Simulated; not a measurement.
The numbers below are computed, except where a source is named.
The tin ion Sn2+, configuration [Kr] 4d10 5s2. Level of theory: Dirac Kohn-Sham, B86b exchange with PBE correlation, spin-unpolarised, spherical densities, point nucleus (a radial shooting solver on a logarithmic mesh with Libxc functionals).

Unscreened Slater integrals over Kohn-Sham orbitals (hartree). Large and small components are both included.

integral,value
"F0(5s1/2,5s1/2)",0.40656
"F0(5s1/2,4d5/2)",0.49540
"G2(5s1/2,4d5/2)",0.071207
"F0(5s1/2,4d3/2)",0.49633
"G2(5s1/2,4d3/2)",0.068827
"F0(5s1/2,4p3/2)",0.50850
"G1(5s1/2,4p3/2)",0.034429
"F0(4d5/2,4d5/2)",0.82570
"F2(4d5/2,4d5/2)",0.41352
"F4(4d5/2,4d5/2)",0.27187
"F0(4d5/2,4d3/2)",0.83090
"F2(4d5/2,4d3/2)",0.41610
"G2(4d5/2,4d3/2)",0.41580
"G4(4d5/2,4d3/2)",0.27343
"F0(4d5/2,4p3/2)",0.90292
"F2(4d5/2,4p3/2)",0.45245
"G1(4d5/2,4p3/2)",0.57410
"G3(4d5/2,4p3/2)",0.35296
"F0(4d3/2,4d3/2)",0.83621
"F2(4d3/2,4d3/2)",0.41883
"F0(4d3/2,4p3/2)",0.90970
"F2(4d3/2,4p3/2)",0.45714
"G1(4d3/2,4p3/2)",0.58090
"G3(4d3/2,4p3/2)",0.35739
"F0(4p3/2,4p3/2)",1.0049
"F2(4p3/2,4p3/2)",0.52673

The calculation behind this took 0.17 s of wall time on one thread (processor not recorded).
